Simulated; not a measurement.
Problem. Charge is removed step by step from the 3p level of neutral scandium, starting from [Ar] 3d1 4s2. Calculated with a radial shooting solver on a logarithmic mesh with Libxc functionals: non-relativistic Kohn-Sham, SCAN, spin-unpolarised, spherical densities, point nucleus; meta-GGA in the generalised Kohn-Sham scheme. At the starting occupation the eigenvalue is -34.752 eV. Estimate the energy to remove one whole electron from this level, the eigenvalue at the end, and how far E(n) bends from a straight line.

Solution. Delta-SCF 41.302 eV; final eigenvalue -48.331 eV; the deviation from the straight line is -1.700 eV at 0.5 electron removed, the largest on the grid computed. Slater's transition state (half an electron removed) gives 41.178 eV. Integrating minus the eigenvalue over the occupation (Janak's theorem) gives 41.298 eV. The mean slope of the eigenvalue, de/dn, is 13.6 eV per electron.

Cost: 5 timed runs behind this took 0.1 to 0.26 s of wall time each (median 0.14 s), on one thread (processor not recorded).
